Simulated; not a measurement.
C₃H₇O, doublet, geometry from GFN2-xTB. Base run: the program with PBE0/3-21G.

Here is a job for the program.
Input:
```yaml
crystal:
  periodic: [false, false, false]
  atoms:
    - {symbol: C, position_ang: [1.30861165, -0.66808246, 0.05267166]}
    - {symbol: C, position_ang: [-0.00226890, -0.00591686, -0.17384347]}
    - {symbol: C, position_ang: [-1.27029302, -0.62710254, 0.29491680]}
    - {symbol: O, position_ang: [0.06023236, 1.37157344, -0.29096905]}
    - {symbol: H, position_ang: [1.53836213, -0.77241003, 1.12095110]}
    - {symbol: H, position_ang: [1.31221258, -1.66639962, -0.38308611]}
    - {symbol: H, position_ang: [2.09542902, -0.07348666, -0.40356032]}
    - {symbol: H, position_ang: [-2.13152788, -0.19910151, -0.22168556]}
    - {symbol: H, position_ang: [-1.42994138, -0.48737857, 1.37424529]}
    - {symbol: H, position_ang: [-1.24957241, -1.69737896, 0.10318956]}
    - {symbol: H, position_ang: [-0.83311926, 1.73017914, -0.30477162]}
basis:
  gaussian:
    orbitals: 3-21G.json
hamiltonian:
  xc: pbe0
magnetization: {spin_polarized: true, initial_magnetization: 1}
```
The basis file holds 3-21G in the JSON format of the Basis Set Exchange.

The bond that is stretched is that between atoms 7 and 1. A test that says stable can miss a lower solution.

The base run was repeated with changes; each row names its change, and settings that it needs were set with it.

```json
[
 {"change": "base", "ΔE vs base (mEh)": "0.000", "<S^2>": "0.754", "stability test says": "minimum"},
 {"change": "spin_polarized = on; lower_state_search = off", "ΔE vs base (mEh)": "0.000", "<S^2>": "0.754", "stability test says": "undecided (no full test)"},
 {"change": "spin_polarized = on; lower_state_search = standard", "ΔE vs base (mEh)": "0.000", "<S^2>": "0.754", "stability test says": "minimum"},
 {"change": "bond × 1.25", "ΔE vs base (mEh)": "27.019", "<S^2>": "0.754", "stability test says": "minimum"},
 {"change": "spin_polarized = on; lower_state_search = off; bond × 1.25", "ΔE vs base (mEh)": "27.019", "<S^2>": "0.754", "stability test says": "undecided (no full test)"},
 {"change": "spin_polarized = on; lower_state_search = standard; bond × 1.25", "ΔE vs base (mEh)": "27.019", "<S^2>": "0.754", "stability test says": "minimum"},
 {"change": "bond × 1.5", "ΔE vs base (mEh)": "74.712", "<S^2>": "0.754", "stability test says": "minimum"},
 {"change": "spin_polarized = on; lower_state_search = off; bond × 1.5", "ΔE vs base (mEh)": "74.712", "<S^2>": "0.754", "stability test says": "undecided (no full test)"},
 {"change": "spin_polarized = on; lower_state_search = standard; bond × 1.5", "ΔE vs base (mEh)": "74.712", "<S^2>": "0.754", "stability test says": "minimum"},
 {"change": "bond × 1.8", "ΔE vs base (mEh)": "127.8", "<S^2>": "0.831", "stability test says": "minimum"},
 {"change": "spin_polarized = on; lower_state_search = off; bond × 1.8", "ΔE vs base (mEh)": "127.8", "<S^2>": "0.831", "stability test says": "undecided (no full test)"},
 {"change": "spin_polarized = on; lower_state_search = standard; bond × 1.8", "ΔE vs base (mEh)": "127.8", "<S^2>": "0.831", "stability test says": "minimum"},
 {"change": "bond × 2.2", "ΔE vs base (mEh)": "162.4", "<S^2>": "1.268", "stability test says": "minimum"},
 {"change": "spin_polarized = on; lower_state_search = off; bond × 2.2", "ΔE vs base (mEh)": "162.4", "<S^2>": "1.268", "stability test says": "undecided (no full test)"},
 {"change": "spin_polarized = on; lower_state_search = standard; bond × 2.2", "ΔE vs base (mEh)": "162.4", "<S^2>": "1.268", "stability test says": "minimum"},
 {"change": "bond × 3.0", "ΔE vs base (mEh)": "174.9", "<S^2>": "1.429", "stability test says": "minimum"},
 {"change": "spin_polarized = on; lower_state_search = off; bond × 3.0", "ΔE vs base (mEh)": "174.9", "<S^2>": "1.429", "stability test says": "undecided (no full test)"},
 {"change": "spin_polarized = on; lower_state_search = standard; bond × 3.0", "ΔE vs base (mEh)": "174.9", "<S^2>": "1.429", "stability test says": "minimum"}
]
```

On stretching, the SCF can end on different states; <S^2> shows the spin contamination of each.
